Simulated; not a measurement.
Reaction (formal exchange of groups at the Si–C bond): `N=C=C[SiH2][SiH3]` + `C[O][AlH][Br]` → `C[O][AlH][SiH2][SiH3]` + `N=C=CBr`

Isolated molecules relaxed with PBE0-D4/def2-TZVP; ΔE leaves out vibrations. CBS: MP2 limit from def2 TZ/QZ plus the TZ coupled-cluster correction, frozen cores. DFT in def2-TZVPP. For Br outer-core shells are correlated without core-valence functions, which leaves a few kJ/mol of doubt a bond. Scalar relativity is left out up to krypton. One conformer a species, not always the lowest.

`N=C=C[SiH2][SiH3]`:

Cartesian coordinates in Å:
```
N -2.778 -1.471 -0.712
C -1.704 -0.958 -0.956
C -0.575 -0.319 -1.117
Si 0.797 -0.477 0.118
Si 1.242 1.592 1.122
H -2.950 -2.404 -1.074
H -0.476 0.318 -1.991
H 0.385 -1.471 1.145
H 2.038 -0.970 -0.544
H 0.056 2.062 1.886
H 1.560 2.602 0.074
H 2.404 1.496 2.048
```

`C[O][AlH][Br]`:

Cartesian coordinates in Å:
```
C -0.013 0.892 -0.943
O 0.551 0.361 0.223
Al 0.252 -0.930 1.243
Br -1.481 -2.299 0.782
H -0.346 1.918 -0.761
H 0.736 0.914 -1.740
H -0.872 0.307 -1.292
H 1.172 -1.163 2.487
```

`C[O][AlH][SiH2][SiH3]`:

Cartesian coordinates in Å:
```
C -1.736 0.789 1.524
O -2.099 0.795 0.174
Al -1.464 0.077 -1.215
Si 0.559 -1.281 -0.947
Si 2.354 0.053 -0.260
H -1.519 1.808 1.860
H -2.560 0.401 2.132
H -0.850 0.171 1.721
H -2.225 0.390 -2.564
H 0.363 -2.331 0.097
H 0.943 -1.976 -2.210
H 3.613 -0.724 -0.102
H 2.028 0.693 1.044
H 2.593 1.137 -1.254
```

`N=C=CBr`:

Cartesian coordinates in Å:
```
N -1.578 0.254 -0.391
C -0.405 0.163 -0.082
C 0.880 0.148 0.143
Br 1.977 -1.158 -0.650
H -2.239 -0.264 0.185
H 1.365 0.858 0.795
```

| level | ΔE (eV) | difference from CCSD(T)/CBS |
| --- | --- | --- |
| PBE0-D4 | 2.48 | -0.14 |
| ωB97X-V | 2.57 | -0.05 |
| ωB97M-V | 2.65 | 0.03 |
| r2SCAN | 2.62 | 0.00 |
| PBE0 | 2.49 | -0.13 |
| HF/def2-TZVPP | 2.89 | 0.27 |
| MP2/def2-TZVPP | 2.71 | 0.09 |
| CCSD/def2-TZVPP | 2.59 | -0.03 |
| HF/def2-QZVPP | 2.89 | 0.27 |
| CCSD/CBS(def2) | 2.66 | 0.04 |
| CCSD(T)/CBS | 2.62 | 0 |

Largest T1 diagnostic among the species: 0.015.

In def2-TZVPP, CCSD(T) changes the Hartree–Fock value by −0.33 eV (the triples alone add −0.04 eV) and MP2 changes it by −0.18 eV. From PBE to PBE0 (25 % exact exchange), in def2-TZVPP and without D4, ΔE moves by +0.14 eV.

CCSD(T)/CBS has its own doubt, a few kJ/mol and more with outer-core shells, so smaller differences from it don't rank the levels.

Wall-clock times of runs on species here (6 to 14 atoms): PBE0-D4/def2-TZVPP single point (4 runs), 1.9 to 4.8 s each; B97M-V/def2-TZVPP single point (3 runs), 4.3 to 9.5 s each; wB97M-V/def2-TZVPP single point (4 runs), 6.5 to 16 s each; MP2/def2-QZVPP single point (4 runs), 15 to 33 s each; CCSD(T)/def2-TZVPP single point (4 runs), 46 s to 8.6 min each; PBE0-D4/def2-TZVP vibrational analysis (3 runs), 93 s to 2.4 min each. They ran on 2 to 4 threads of various Arm Neoverse and Intel Xeon processors. The hosts were shared, so the times are rough. The program was a development build.
